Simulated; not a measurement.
The gradient vanishes at this geometry of [HfBr3]+ (point group C3v).

```xyz
4

Hf    -0.2630     0.2116     0.4555
Br    -1.6705    -1.5247    -0.4908
Br     0.0647     2.0162    -1.1345
Br     1.8687    -0.7032     1.1697
```
Charge +1, spin multiplicity 1.

**Question.** Minimum or saddle, according to B3LYP (VWN5)/def2-TZVP with def2 ECPs, unrestricted as run?

**Answer.** Minimum. Vibrational wavenumbers (cm⁻¹): 57, 72, 72, 267, 298, 298. No other multiplicity that converged ends lower. At this point <S²> = 0.00. Spin–orbit coupling is left out, which matters for heavy atoms.
